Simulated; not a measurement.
Atom: ytterbium atom, Yb (charge 0, singlet).

Property: ionisation energy (to the doublet state of charge +1; each state is the SCF solution reached for its spin), in eV. Cores are frozen in the correlated levels unless marked. UHF or UKS for open shells. No spin-orbit coupling. Frozen are the shells of the preceding noble gas and the d and f shells that filled before the atom's block. Past Kr the def2 sets carry scalar-relativistic core potentials. 

| level | program | ionisation energy (eV) |
|---|---|---|
| SVWN5/def2-TZVP | unnamed code | 6.39 |
| PBE/def2-TZVP | unnamed code | 6.18 |
| B3LYP/def2-TZVP | unnamed code | 6.24 |
| BHLYP/def2-TZVP | unnamed code | 5.99 |
| CAM-B3LYP/def2-TZVP | unnamed code | 6.17 |
| B2PLYP/def2-TZVP | unnamed code | 6.05 |

The program is a first-principles code.
